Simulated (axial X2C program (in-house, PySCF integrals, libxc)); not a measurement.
Which molecule has these constants?

All values come from calculations with an axial X2C code built on PySCF integrals, spin-free (one-electron X2C) or two-component (2c: spin–orbit coupling with atomic mean-field Coulomb and Gaunt terms, which also bring small scalar terms), in Dyall basis sets with cores contracted in-house; open shells are unrestricted.

A two-component PBE0 calculation in a Dyall 3-zeta basis gave Re = 2.483 Å, ωe = 334.5 cm⁻¹, De = 0.89 eV, dipole magnitude 6.06 D, Ω = 2.

Question: Which molecule is it?
A. FrB
B. LiB
C. KB
D. RbB
E. NaB

Answer: E. The others have LiB 2.131 Å and 546.4 cm⁻¹ (Ω = 2); KB 2.835 Å and 274.1 cm⁻¹ (Ω = 2); RbB 2.960 Å and 247.6 cm⁻¹ (Ω = 2); FrB 3.131 Å and 230.4 cm⁻¹ (Ω = 2).

Each entry is the lowest single determinant of a limited PBE0 search at one distance. De goes to single-determinant-based atoms at the same level (for ions the charge split of lowest energy) and is withheld (n/a) where an atom does not fit its ground term or J level. Main or longest-lived isotopes. One determinant is a doubtful description, or other states lie close, for NaB, LiB, KB, RbB, FrB; these need not be ground states, and all values refer to the states named. Some open-shell Ω = 0 determinants are out of reach, so the Ω given for NaB, LiB, KB, RbB, FrB need not be the lowest component. With several unpaired electrons the Ω given is that of one determinant, not necessarily of the lowest component. Some light 2c atoms are not at their ground J level, so De misses part of their lowering (0.04 eV or less). The functionals have no current term, which raises determinants with orbital currents. Where the atoms have a lower orbital projection than the molecule, De at mean-field level may be about a tenth of an eV too small.

Run times: 5 timed runs behind this (inputs of 2 atoms) took 1.1 to 8.8 s of wall time each (median 4.4 s), on one thread of various Arm Neoverse and Intel Xeon processors. The hosts were shared with other jobs, which can slow a run.
